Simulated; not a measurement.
Total energies of CH₈OSi₃, SMILES `C1O[SiH2][SiH2][SiH2]1`.

Cartesian coordinates in Å:
```
C 0.410 1.516 0.148
O -0.859 1.190 0.701
Si -1.172 -0.347 1.244
Si -0.066 -1.659 -0.363
Si 0.875 0.293 -1.254
H 1.187 1.509 0.924
H 0.351 2.540 -0.230
H -0.590 -0.556 2.602
H -2.647 -0.474 1.322
H -0.964 -2.377 -1.305
H 0.934 -2.601 0.204
H 0.194 0.691 -2.516
H 2.346 0.275 -1.477
```

Total charge 0; spin multiplicity 1. All single points use the PBE0-D4/def2-TZVP geometry. Basis def2-TZVPP.

RPA on PBE orbitals: Hartree–Fock energy of these orbitals -984.20835 Eh, correlation -1.36643 Eh (frozen core).

| functional | energy without D4 (Eh) | D4 term (kJ/mol) |
| --- | --- | --- |
| r2SCAN | -986.57332 | -8.6 |
| r2SCAN0 | -986.54780 | -10.3 |

Give the same for LDA (SPW92), PBE, revPBE, BLYP, B97M-V, PBE0, B3LYP, r2SCANh, HSE06 (plane-wave form), BHLYP, CAM-B3LYP, LC-ωPBE, ωB97X-V, ωB97M-V, B2PLYP, PBE-QIDH. (Best estimate.)

The calculation gave: 
```
             functional  energy without D4 (Eh)  D4 term (kJ/mol)
            LDA (SPW92)              -982.28926                 –
                    PBE              -986.12140             -35.7
                 revPBE              -986.49241             -97.2
                   BLYP              -986.65695             -76.9
                 B97M-V              -986.47361                 –
                   PBE0              -986.21779             -30.5
                  B3LYP              -986.78149             -58.0
                r2SCANh              -986.56255              -9.3
HSE06 (plane-wave form)              -986.19170             -28.7
                  BHLYP              -986.65060             -48.3
              CAM-B3LYP              -986.68101             -31.4
                LC-ωPBE              -986.37326                 –
                ωB97X-V              -986.54439                 –
                ωB97M-V              -986.59340                 –
                 B2PLYP              -986.25902                 –
               PBE-QIDH              -985.94526                 –
```

B3LYP takes the VWN-RPA correlation (the form of Gaussian; ORCA's B3LYP/G). HSE06 is the plane-wave form, built on full-range PBE exchange. The double hybrids freeze the cores in their second-order part.

LC-ωPBE has ω = 0.4 bohr⁻¹.

Wall times of runs on this molecule (13 atoms): LC-wPBE/def2-TZVPP single point, 3.4 s; PBE0-D4/def2-TZVPP single point, 6.5 s; wB97X-V/def2-TZVPP single point, 9.5 s; wB97M-V/def2-TZVPP single point, 14 s; PBE0-D4/def2-TZVP relaxation, 47 s; PBE0-D4/def2-TZVP vibrational analysis, 4.6 min. They ran on 4 threads of Intel Xeon Platinum 8375C. The hosts were shared with other jobs. The program was a development build.
